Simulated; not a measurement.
`F[SiH2]C[SiH2]F` + `C=N` → `C=N[SiH2]F` + `C[SiH2]F` at 298.15 K and 1 bar (ligand exchange at the Si–C bond).

Gas-phase electronic energies from the program, PBE0-D4/def2-TZVP geometries. CBS: MP2 limit from def2 TZ/QZ plus the TZ coupled-cluster correction, frozen cores. This one scheme is used for every species. One conformer a species, not always the lowest.

```
          species  CCSD(T)/CBS energy (Eh)  H − E (kJ/mol)  S (J/(mol·K))
`F[SiH2]C[SiH2]F`               -819.54869           198.9          363.9
            `C=N`                -94.52360           115.3          227.0
     `C=N[SiH2]F`               -484.08456           149.9          303.3
       `C[SiH2]F`               -430.00374           162.7          286.2
```

H − E and S are ideal-gas, rigid-rotor, harmonic terms from PBE0-D4/def2-TZVP, for one conformer and one mirror image of each species. 1 Eh = 2625.50 kJ/mol, R = 8.31446 J/(mol·K).

**Question.** By hand: ΔE, ΔH, ΔS and ΔG.

**Answer.** ΔE = (-484.08456) + (-430.00374) − (-819.54869) − (-94.52360) = -0.01601 Eh = -42.0 kJ/mol. Δ(H − E) = 149.9 + 162.7 − 198.9 − 115.3 = -1.6, so ΔH = -43.6 kJ/mol. ΔS = 303.3 + 286.2 − 363.9 − 227.0 = -1.4 J/(mol·K). ΔG = -43.6 − 298.15 × (-1.4)/1000 = -43.2 kJ/mol.

**Question.** By hand: the equilibrium constant, and the temperature at which ΔG would vanish if ΔH and ΔS stayed fixed.

**Answer.** log₁₀ K = −ΔG/(RT ln 10) = 7.6. ΔG = 0 at ΔH/ΔS = 31143 K, far beyond where these terms or the molecules hold.

The number of gas molecules stays the same, so ΔS is small and ΔH decides. A doubt of 5 kJ/mol in ΔE shifts log₁₀ K by 0.9 here. Other conformers and mirror images would add mixing entropy, several J/(mol·K) or more a flexible species. Modes under 60 cm⁻¹, often nearly free rotors, make the harmonic entropy too high. These are equilibria of isolated gas molecules and say nothing of rates. Largest T1 diagnostic: 0.013 (customary marks: 0.02 for closed shells, 0.045 for open ones).

Wall times of runs on species here (5 to 11 atoms): PBE0-D4/def2-TZVP relaxation (4 runs), 8.5 to 21 s each; PBE0-D4/def2-TZVP vibrational analysis (4 runs), 11 to 99 s each. They ran on 2 to 4 threads of various AMD EPYC and Arm Neoverse processors (where recorded). Some hosts were shared, so the times are rough. The program was a development build.
